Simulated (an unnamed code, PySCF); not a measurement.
Ge(H)2(Cl)(Et) (C2H7ClGe), SMILES C[CH2][GeH2][Cl].

Geometry: PBE0-D3(BJ)/def2-SVP. The values are those of a single conformer.

Vertical ionisation energy (IE) and electron affinity (EA) in eV. Rows of orbital energies are one-electron estimates. Where ΔSCF, EOM or ADC give a negative EA the extra electron is unbound and the value depends on the basis.

```json
[
 {"level": "−ε(HOMO), −ε(LUMO), B3LYP/def2-TZVP (PySCF)", "IE": "8.04", "EA": "0.18"},
 {"level": "−ε(HOMO), −ε(LUMO), PBE/def2-TZVP (PySCF)", "IE": "6.98", "EA": "0.84"},
 {"level": "ΔSCF, CAM-B3LYP/def2-SVPD (unnamed code), final states of multiplicity 2 and 2", "IE": "10.54", "EA": "-1.27"},
 {"level": "ΔSCF, PBE/def2-SVPD (unnamed code), final states of multiplicity 2 and 2", "IE": "9.93", "EA": "-1.03"}
]
```

What vertical singlet–triplet gap does ΔSCF give with CAM-B3LYP/def2-SVPD (unnamed code) and with PBE/def2-SVPD (unnamed code)? (The exact figures need the calculation; the answer reports its results.)

6.67 and 5.95 eV (triplet above singlet where positive).
